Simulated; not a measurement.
The numbers below are computed, except where a source is named.
All-electron atom: Mn3+ in [Ar] 3d4.

Code: a radial shooting solver on a logarithmic mesh with Libxc functionals. Model: non-relativistic Kohn-Sham, TPSS, spin-polarised, spherical densities, point nucleus; open shells are filled with parallel spins first; meta-GGA in the generalised Kohn-Sham scheme.

Energy parts (Ry):
part                       energy
total                 -2297.84844
kinetic                2296.11930
electron-nucleus      -5401.29801
Hartree                 909.48370
exchange-correlation   -102.15343

Orbitals (lengths in bohr, moments of r in powers of bohr):
| orbital | occ. | eigenvalue (Ry) | <r^2> | <r> |
|---|---|---|---|---|
| 1s up | 1 | -472.1440 | 0.005076 | 0.06152 |
| 1s down | 1 | -472.1451 | 0.005076 | 0.06152 |
| 2s up | 1 | -56.80948 | 0.09403 | 0.2823 |
| 2s down | 1 | -56.66988 | 0.09368 | 0.2818 |
| 2p up | 3 | -48.97527 | 0.07587 | 0.2485 |
| 2p down | 3 | -48.86409 | 0.07551 | 0.2479 |
| 3s up | 1 | -9.02895 | 0.8323 | 0.8506 |
| 3s down | 1 | -8.66965 | 0.8390 | 0.8538 |
| 3p up | 3 | -6.77348 | 0.9282 | 0.8901 |
| 3p down | 3 | -6.41364 | 0.9431 | 0.8965 |
| 3d up | 4 | -3.15891 | 1.318 | 1.028 |
| 3d down | 0 | -2.81596 | 1.430 | 1.065 |

The highest occupied level is 3d up at -42.979 eV. The density falls to 0.001 e/bohr^3 at r = 2.73 bohr. Spin moment in Bohr magnetons: 4. The electron density at the nucleus is 1.057e+04 e/bohr^3. For comparison, the ionisation energy in NIST's Atomic Spectra Database is 51.2 eV (semi-empirical). In exact Kohn-Sham theory the highest level is minus the ionisation energy, but local and semilocal functionals leave it too shallow, through self-interaction and a potential that decays too fast; potentials with the right tail come closer. Virial ratio -V/T = 2.00075. Summed over all electrons, <r^2> = 13.21 bohr^2, which gives a Langevin (diamagnetic) susceptibility term of -10.5 x 10^-6 cm^3/mol. The spin density at the nucleus is -0.888 e/bohr^3 (1s -0.024, 2s -1.554, 3s 0.691), a Fermi contact field of -46.5 T.

Timing: the run behind this needed 0.17 s on one thread (processor not recorded).
